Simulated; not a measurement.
The numbers below are computed, except where a source is named.
Sg11+, 95 electrons, occupied as [Rn] 5f8 6f1 (not the ground configuration).

Level of theory: scalar-relativistic Kohn-Sham, LDA (Slater exchange, Perdew-Wang correlation), spin-unpolarised, spherical densities, finite nucleus; Fermi nuclear charge, rms radius 5.97 fm (estimated from 0.836 A^(1/3) + 0.57 fm) (a radial shooting solver on a logarithmic mesh with Libxc functionals).

Energy parts (eV):
part                       energy
total                 -1099203.69
kinetic                1392322.16
electron-nucleus      -2853945.81
Hartree                 378362.79
exchange-correlation    -15942.83

Orbitals (lengths in bohr, moments of r in powers of bohr; <r^-3> diverges for s and p1/2):
| orbital | occ. | eigenvalue (eV) | <r^-3> |
|---|---|---|---|
| 1s | 2 | -165797.7 | - |
| 2s | 2 | -33040.18 | - |
| 2p | 6 | -25815.57 | 89140 |
| 3s | 2 | -8872.652 | - |
| 3p | 6 | -6927.301 | 22900 |
| 3d | 10 | -5600.660 | 2178 |
| 4s | 2 | -2603.888 | - |
| 4p | 6 | -1972.030 | 6486 |
| 4d | 10 | -1466.667 | 577.3 |
| 4f | 14 | -976.3218 | 135.0 |
| 5s | 2 | -791.8091 | - |
| 5p | 6 | -582.0101 | 1817 |
| 5d | 10 | -399.6802 | 143.1 |
| 5f | 8 | -227.9941 | 24.69 |
| 6s | 2 | -275.2423 | - |
| 6p | 6 | -211.8056 | 451.2 |
| 6f | 1 | -103.2484 | 5.073 |

The highest occupied level is 6f at -103.25 eV. Summed over all electrons, <r^2> = 30.98 bohr^2, which gives a Langevin (diamagnetic) susceptibility term of -24.5 x 10^-6 cm^3/mol. The electron density at the nucleus is 2.33e+07 e/bohr^3 (large components only).

Timing: the run behind this took 0.17 s (wall time) on one thread (processor not recorded).
